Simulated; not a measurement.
Species: As11+. Configuration: [Ne] 3s2 3p(1/2: 2, 3/2: 3) 3d(3/2: 4, 5/2: 1) (not the ground configuration).

All-electron calculation, Dirac Kohn-Sham, PBE, spin-unpolarised, spherical densities, finite nucleus; Fermi nuclear charge, rms radius 4.0968 fm. Program: a radial shooting solver on a logarithmic mesh with Libxc functionals.

Energy parts (eV):
total: -60042.198
kinetic: 61450.020
electron-nucleus: -138315.887
Hartree: 18829.907
exchange-correlation: -2006.238

Orbitals (lengths in bohr, moments of r in powers of bohr; r(max) is where P^2 peaks):
orbital  occ.  eigenvalue (eV)   r(max)       <r^4>  <1/r>     <r^2>
1s1/2       2        -12025.53  0.02973  0.00001999  33.47  0.002786
2s1/2       2        -1794.011   0.1700    0.004012  7.431   0.04818
2p1/2       2        -1636.495   0.1341    0.002792  7.391   0.03725
2p3/2       4        -1599.813   0.1372    0.002990  7.177   0.03870
3s1/2       2        -461.7884   0.5051      0.1946  2.575    0.3574
3p1/2       2        -407.9855   0.4935      0.2050  2.485    0.3586
3p3/2       3        -401.8628   0.5006      0.2157  2.437    0.3682
3d3/2       4        -311.2886   0.4307      0.2168  2.264    0.3443
3d5/2       1        -310.2074   0.4326      0.2199  2.252    0.3470

The highest occupied level is 3d5/2 at -310.21 eV. The electron density at the nucleus is 3.561e+04 e/bohr^3.

Cost: the run behind this took 0.16 s of wall time on one thread (processor not recorded).
